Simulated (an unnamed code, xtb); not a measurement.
Molecule: ReF$_{2}$, net charge 0, sextet state. SMILES: [F][Re][F]

Atoms: Re1, F2, F3. Bonds: Re1-F2, Re1-F3.

Optimised bond lengths (Å) and angles (degrees) at several levels: GFN1-xTB with xtb; GFN2-xTB with xtb; SVWN5/def2-TZVP with the unnamed code; r2SCAN/def2-TZVP with the unnamed code; B3LYP-D3(BJ)/def2-TZVP with the unnamed code.

```
coordinate  GFN1-xTB  GFN2-xTB  SVWN5/def2-TZVP  r2SCAN/def2-TZVP  B3LYP-D3(BJ)/def2-TZVP
----------  --------  --------  ---------------  ----------------  ----------------------
Re1-F2         1.877     1.837            1.904             1.924                   1.930
F2-Re1-F3      180.0     180.0            180.0             180.0                   180.0
```
